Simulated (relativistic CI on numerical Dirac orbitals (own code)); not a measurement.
# Slater and spin-orbit integrals, Md44+

Computed by Dirac-Coulomb-Breit CI, KLI orbitals optimised for each configuration, QED by a radiative potential, unscaled Slater integrals (own radial code, finite nucleus).

Slater integrals F^k, G^k are unscaled and averaged over j, outside the closed core [Ar] 3d10; ζ comes from projecting the Hamiltonian with its Breit term on Σ l·s of the shell.

- 4s²4p⁶4d¹⁰4f¹¹: F^2(4f,4f) = 378300, F^4(4f,4f) = 247150, F^6(4f,4f) = 180920, ζ(4f) = 49510 cm⁻¹; <r>(4f) = 0.2787, <r^2>(4f) = 0.08871 (bohr units).
- 4s²4p⁶4d⁹4f¹²: ζ(4d) = 245610, F^2(4f,4f) = 377800, F^4(4f,4f) = 246800, F^6(4f,4f) = 180650, F^2(4d,4f) = 338630, F^4(4d,4f) = 219820, G^1(4d,4f) = 349440, G^3(4d,4f) = 239770, G^5(4d,4f) = 175770, ζ(4f) = 49210 cm⁻¹; <r>(4d) = 0.2963, <r^2>(4d) = 0.1007, <r>(4f) = 0.279, <r^2>(4f) = 0.08892 (bohr units).
- 4s²4p⁶4d¹⁰4f¹⁰5s: F^2(4f,4f) = 380730, F^4(4f,4f) = 248840, F^6(4f,4f) = 182190, ζ(4f) = 50226, G^3(4f,5s) = 52987 cm⁻¹; <r>(4f) = 0.2772, <r^2>(4f) = 0.08773, <r>(5s) = 0.4919, <r^2>(5s) = 0.2703 (bohr units).

Averages of the first 10 configurations, taken without configuration mixing, which lowers the lowest level and can move excited configurations by several eV; other configurations of the list can lie among them:

```
   Configuration  Parity  States  Average energy above the lowest level (eV)
  4s²4p⁶4d¹⁰4f¹¹     odd     364                                        38.0
   4s²4p⁶4d⁹4f¹²    even     910                                       482.9
4s²4p⁶4d¹⁰4f¹⁰5s    even    2002                                       387.6
   4s²4p⁶4d⁸4f¹³     odd     630                                       931.3
4s²4p⁶4d¹⁰4f⁹5s²     odd    2002                                       753.0
4s²4p⁶4d¹⁰4f¹⁰5p     odd    6006                                       579.2
  4s²4p⁵4d¹⁰4f¹²     odd     546                                       982.8
4s²4p⁶4d¹⁰4f¹⁰5d    even   10010                                       784.5
  4s²4p⁴4d¹⁰4f¹³     odd     210                                      1928.7
   4s4p⁶4d¹⁰4f¹²    even     182                                      1464.9
```

Run time: the run behind this took 3.4 s of wall time on one thread (processor not recorded).
